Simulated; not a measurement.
The germanium ion Ge4+, 28 electrons, occupied as [Ar] 3d8 4d2 (not the ground configuration).

Method: scalar-relativistic Kohn-Sham, PW91, spin-polarised, spherical densities, point nucleus; open shells are filled with parallel spins first; computed with a radial shooting solver on a logarithmic mesh with Libxc functionals.

Energy parts (hartree):
part                       energy
total                 -2090.93965
kinetic                2129.07503
electron-nucleus      -4959.74807
Hartree                 817.10239
exchange-correlation    -77.36899

Orbitals (lengths in bohr, moments of r in powers of bohr; r(max) is where P^2 peaks):
\begin{tabular}{lrrr}
orbital & occ. & eigenvalue (hartree) & r(max) \\ \hline
1s up & 1 & -405.9871 & 0.03073 \\
1s down & 1 & -405.9870 & 0.03073 \\
2s up & 1 & -53.57189 & 0.1761 \\
2s down & 1 & -53.49922 & 0.1760 \\
2p up & 3 & -47.20960 & 0.1412 \\
2p down & 3 & -47.15499 & 0.1411 \\
3s up & 1 & -9.15348 & 0.5384 \\
3s down & 1 & -9.03730 & 0.5389 \\
3p up & 3 & -7.19223 & 0.5371 \\
3p down & 3 & -7.07672 & 0.5379 \\
3d up & 5 & -3.97013 & 0.4872 \\
3d down & 3 & -3.84999 & 0.4894 \\
4s up & 0 & -2.37376 & 1.474 \\
4s down & 0 & -2.28726 & 1.477 \\
4p up & 0 & -1.90315 & 1.640 \\
4p down & 0 & -1.80647 & 1.635 \\
4d up & 2 & -1.22973 & 2.075 \\
\end{tabular}

The highest occupied level is 4d up at -33.463 eV. The configuration is held as typed, so some empty levels lie below it. Spin moment in Bohr magnetons: 4.

The calculation behind this took 0.24 s on one thread (processor not recorded).
